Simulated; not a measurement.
Computed with an electronic-structure code on PBE0-D4/def2-TZVP structures; ΔE is electronic, products minus reactants. CBS: MP2 limit from def2 TZ/QZ plus the TZ coupled-cluster correction, frozen cores. Functionals use def2-TZVPP. def2 core potentials past Kr. For Sb outer-core shells are correlated without core-valence functions, which leaves a few kJ/mol of doubt a bond. Each species was taken in one conformer, which may not be the lowest.

Consider the formal exchange of groups at the Si–Sb bond: `[SiH3][SbH][SiH3]` + `C[SiH](O)F` → `O[SiH](F)C[SiH3]` + `[SiH3][SbH2]`.

`[SiH3][SbH][SiH3]`:

Cartesian coordinates in Å:
```
Si -1.606 0.634 -0.613
Sb 0.590 1.506 0.396
Si 1.347 -0.907 0.849
H -1.390 -0.501 -1.548
H -2.294 1.736 -1.337
H -2.480 0.180 0.502
H 1.344 1.495 -1.138
H 1.119 -1.801 -0.316
H 2.793 -0.919 1.194
H 0.577 -1.424 2.011
```

`C[SiH](O)F`:

Z-matrix (Å, degrees):
```
C
Si 1 1.851
H 1 1.093 2 110.5
H 1 1.093 2 110.6 3 -119.8
H 1 1.093 2 111.4 3 119.7
O 2 1.634 1 113.2 3 179.7
F 2 1.601 1 107.2 3 -59.2
H 2 1.477 1 113.7 3 59.6
H 6 0.958 2 119.0 1 51.4
```

`O[SiH](F)C[SiH3]`:

Cartesian coordinates in Å:
```
O 2.113 -1.281 1.145
Si 1.195 -0.029 0.639
F 0.690 0.812 1.904
C -0.312 -0.548 -0.302
Si -1.422 0.851 -0.881
H 1.702 -1.992 1.638
H 2.101 0.831 -0.147
H 0.018 -1.118 -1.179
H -0.911 -1.228 0.315
H -2.482 0.328 -1.784
H -0.625 1.860 -1.627
H -2.067 1.514 0.280
```

`[SiH3][SbH2]`:

Z-matrix (Å, degrees):
```
Si
Sb 1 2.574
H 1 1.485 2 112.8
H 1 1.487 2 108.7 3 -121.0
H 1 1.487 2 108.6 3 121.0
H 2 1.708 1 90.9 3 -46.0
H 2 1.709 1 91.0 3 45.5
```

```json
{"level": "PBE0-D4", "ΔE (kJ/mol)": "44.5", "difference from CCSD(T)/CBS": "3.0"}
{"level": "B2PLYP", "ΔE (kJ/mol)": "38.7", "difference from CCSD(T)/CBS": "-2.8"}
{"level": "r2SCAN", "ΔE (kJ/mol)": "40.6", "difference from CCSD(T)/CBS": "-0.9"}
{"level": "PBE0", "ΔE (kJ/mol)": "43.7", "difference from CCSD(T)/CBS": "2.2"}
{"level": "HF/def2-TZVPP", "ΔE (kJ/mol)": "32.7", "difference from CCSD(T)/CBS": "-8.8"}
{"level": "MP2/def2-TZVPP", "ΔE (kJ/mol)": "41.0", "difference from CCSD(T)/CBS": "-0.5"}
{"level": "CCSD(T)/def2-TZVPP", "ΔE (kJ/mol)": "35.9", "difference from CCSD(T)/CBS": "-5.6"}
{"level": "HF/def2-QZVPP", "ΔE (kJ/mol)": "32.3", "difference from CCSD(T)/CBS": "-9.2"}
{"level": "MP2/def2-QZVPP", "ΔE (kJ/mol)": "44.1", "difference from CCSD(T)/CBS": "2.6"}
{"level": "SCS-MP2/def2-QZVPP", "ΔE (kJ/mol)": "39.8", "difference from CCSD(T)/CBS": "-1.7"}
{"level": "CCSD(T)/CBS", "ΔE (kJ/mol)": "41.5", "difference from CCSD(T)/CBS": "0"}
```

Largest T1 diagnostic among the species: 0.014.

In def2-TZVPP, CCSD(T) changes the Hartree–Fock value by +3.2 kJ/mol (the triples alone add +1.2 kJ/mol) and MP2 changes it by +8.3 kJ/mol.

CCSD(T)/CBS has its own doubt, a few kJ/mol and more with outer-core shells, so smaller differences from it don't rank the levels.

Wall-clock times of runs on species here (7 to 12 atoms): PBE0-D4/def2-TZVPP single point (4 runs), 2.4 to 5.5 s each on 2 to 4 threads; CCSD(T)/def2-QZVPP single point, 6.5 s on one NVIDIA H100 GPU, with 2 threads; MP2/def2-QZVPP single point (3 runs), 17 to 50 s each on 2 to 4 threads; PBE0-D4/def2-TZVP relaxation (4 runs), 16 to 72 s each on 2 to 4 threads; CCSD(T)/def2-TZVPP single point (4 runs), 30 s to 4.8 min each on 2 to 4 threads; PBE0-D4/def2-TZVP vibrational analysis (3 runs), 92 s to 2.1 min each on 2 to 4 threads. The processor was Arm Neoverse V1 (where recorded). Some hosts and some GPUs were shared, and the program was a development build.
